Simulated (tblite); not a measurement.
Compound: C₇H₁₃PSe.
Numbering: `[CH3:1][C:2]1=[CH:3][P@@:4]1(=[Se:5])[CH2:6][CH:7]([CH3:8])[CH3:9]` (hydrogens: H10, H11, H12 on C1; H13 on C3; H14, H15 on C6; H16 on C7; H17, H18, H19 on C8; H20, H21, H22 on C9)

Computed with GFN2-xTB (tblite), gas phase: L-BFGS steps from a force-field or distance-geometry start until the largest atomic force falls under 0.01 eV/Å.

Step 8: E = -741.5599 eV
```
atom  x, y, z in Å  |  force x, y, z in eV/Å
C1      3.1370    1.2528    0.2337   -0.132  -0.020  -0.044
C2      2.3977    0.0121   -0.0775    0.474   0.311   0.079
C3      2.5036   -1.3117   -0.2199    0.192  -0.182   0.154
P4      1.0176   -0.6301   -1.0245   -0.491  -0.144  -0.155
Se5     0.6715    0.0317   -3.0148    0.243  -0.397   0.303
C6     -0.4691   -1.1396   -0.0252   -0.364   0.145   0.016
C7     -1.6525   -0.2571   -0.4364   -0.120   0.165  -0.056
C8     -2.9173   -0.6692    0.3153    0.085   0.030   0.031
C9     -1.3763    1.2401   -0.2073    0.098  -0.059  -0.027
H10     4.1752    1.0694    0.5407   -0.398  -0.042   0.052
H11     3.1467    1.8683   -0.6724    0.026  -0.091   0.059
H12     2.5887    1.8272    0.9832    0.204  -0.056   0.088
H13     3.1536   -2.1254    0.0821   -0.182   0.315  -0.361
H14    -0.7004   -2.1828   -0.2825    0.148   0.097  -0.136
H15    -0.3042   -1.1239    1.0576    0.276   0.250  -0.159
H16    -1.8007   -0.4315   -1.5073   -0.104   0.090  -0.034
H17    -3.1110   -1.7381    0.2198    0.033   0.099   0.032
H18    -2.7748   -0.4169    1.3657   -0.196  -0.119   0.027
H19    -3.7849   -0.1268   -0.0675    0.164  -0.093   0.079
H20    -2.2974    1.7699    0.0482    0.189  -0.118  -0.019
H21    -0.9660    1.7122   -1.0992   -0.004  -0.118  -0.021
H22    -0.6473    1.3886    0.5910   -0.142  -0.063   0.092
```

Step 9: E = -741.6064 eV
```
atom  x, y, z in Å  |  force x, y, z in eV/Å
C1      3.1302    1.2501    0.2418   -0.094  -0.069  -0.059
C2      2.3983    0.0096   -0.0831    0.320   0.536   0.243
C3      2.4902   -1.3108   -0.2290    0.376  -0.346   0.197
P4      1.0094   -0.6204   -1.0235   -0.306  -0.083  -0.252
Se5     0.7106   -0.0097   -3.0256    0.140  -0.321   0.175
C6     -0.4644   -1.1272   -0.0320   -0.543   0.213   0.009
C7     -1.6596   -0.2544   -0.4359   -0.186   0.167  -0.046
C8     -2.9265   -0.6723    0.3219    0.160   0.070  -0.045
C9     -1.3746    1.2435   -0.2038    0.089  -0.212  -0.066
H10     4.1659    1.0657    0.5473   -0.299  -0.063   0.062
H11     3.1410    1.8484   -0.6723    0.037   0.059   0.041
H12     2.5950    1.8312    0.9972    0.148  -0.110  -0.004
H13     3.1687   -2.1043    0.0603   -0.217   0.208  -0.348
H14    -0.6834   -2.1672   -0.2823    0.062  -0.123  -0.189
H15    -0.2895   -1.1058    1.0422    0.270   0.252   0.064
H16    -1.8098   -0.4275   -1.5113   -0.103   0.114   0.109
H17    -3.1229   -1.7398    0.2230    0.079   0.068   0.024
H18    -2.7923   -0.4252    1.3752   -0.142  -0.102  -0.019
H19    -3.7989   -0.1360   -0.0597    0.201  -0.054   0.069
H20    -2.2850    1.7827    0.0510    0.037  -0.078  -0.018
H21    -0.9609    1.7036   -1.0984    0.044  -0.066  -0.034
H22    -0.6519    1.3852    0.5995   -0.073  -0.061   0.088
```

Step 10: E = -741.6441 eV
```
atom  x, y, z in Å  |  force x, y, z in eV/Å
C1      3.1232    1.2480    0.2481   -0.032  -0.041  -0.057
C2      2.4018    0.0103   -0.0854   -0.010   0.425   0.248
C3      2.4823   -1.3094   -0.2348    0.306  -0.190   0.149
P4      1.0002   -0.6135   -1.0236    0.013  -0.014  -0.145
Se5     0.7475   -0.0521   -3.0331    0.044  -0.239  -0.008
C6     -0.4697   -1.1133   -0.0377   -0.451   0.132   0.019
C7     -1.6691   -0.2492   -0.4361   -0.183   0.101  -0.009
C8     -2.9322   -0.6741    0.3272    0.133   0.069  -0.063
C9     -1.3718    1.2435   -0.2017    0.042  -0.205  -0.060
H10     4.1527    1.0610    0.5546   -0.099  -0.087   0.083
H11     3.1366    1.8321   -0.6716    0.044   0.198   0.010
H12     2.6033    1.8330    1.0098    0.050  -0.111  -0.052
H13     3.1792   -2.0839    0.0350   -0.118  -0.016  -0.273
H14    -0.6673   -2.1552   -0.2855   -0.034  -0.215  -0.177
H15    -0.2714   -1.0847    1.0294    0.196   0.236   0.170
H16    -1.8201   -0.4218   -1.5133   -0.119   0.124   0.164
H17    -3.1317   -1.7399    0.2262    0.123   0.019   0.002
H18    -2.8105   -0.4345    1.3836   -0.064  -0.069  -0.036
H19    -3.8077   -0.1449   -0.0516    0.158   0.016   0.033
H20    -2.2730    1.7924    0.0531   -0.081  -0.036  -0.029
H21    -0.9555    1.6946   -1.0984    0.094  -0.026  -0.034
H22    -0.6574    1.3810    0.6086   -0.009  -0.072   0.064
```

**Question.** Estimate the geometry and energy of step 11. (The exact step hangs on the optimiser's Hessian estimate; all steps are aligned on step 10, rigid shifts and turns removed.)

**Answer.** E = -741.6668 eV, largest force 0.330 eV/Å
```
atom  x, y, z in Å  |  force x, y, z in eV/Å
C1      3.1186    1.2467    0.2516    0.036   0.035  -0.043
C2      2.4026    0.0137   -0.0827   -0.242   0.156   0.161
C3      2.4810   -1.3070   -0.2368    0.118   0.076   0.080
P4      0.9960   -0.6087   -1.0249    0.164  -0.005   0.017
Se5     0.7734   -0.0850   -3.0407   -0.008  -0.185  -0.119
C6     -0.4806   -1.1029   -0.0406   -0.161  -0.020   0.030
C7     -1.6788   -0.2441   -0.4359   -0.101   0.016   0.031
C8     -2.9347   -0.6747    0.3300    0.039   0.033  -0.026
C9     -1.3698    1.2414   -0.2009   -0.010  -0.076  -0.024
H10     4.1426    1.0563    0.5610    0.053  -0.100   0.088
H11     3.1343    1.8245   -0.6707    0.050   0.261   0.001
H12     2.6094    1.8323    1.0171   -0.034  -0.066  -0.046
H13     3.1855   -2.0716    0.0135    0.007  -0.193  -0.195
H14    -0.6570   -2.1503   -0.2904   -0.098  -0.152  -0.113
H15    -0.2561   -1.0662    1.0232    0.087   0.201   0.119
H16    -1.8293   -0.4158   -1.5119   -0.142   0.115   0.124
H17    -3.1355   -1.7395    0.2284    0.149  -0.016  -0.023
H18    -2.8237   -0.4419    1.3883    0.004  -0.034  -0.020
H19    -3.8113   -0.1507   -0.0455    0.075   0.079  -0.009
H20    -2.2658    1.7985    0.0537   -0.112  -0.022  -0.050
H21    -0.9500    1.6878   -1.0985    0.113  -0.017  -0.013
H22    -0.6613    1.3765    0.6155    0.013  -0.086   0.029
```

The energy changes by -0.0227 eV. The first-order estimate −F·Δx gives -0.0326 eV and the mean of the old and new forces, exact on a quadratic surface, -0.0227 eV. The step makes an angle of 66° with the force vector and moves no atom by more than 0.043 Å.

The cost below is that of the whole relaxation. Time: 0.66 s wall. Hardware: an Arm Neoverse V2 with one thread, shared host with 32 logical CPUs at a one-minute load of 19.
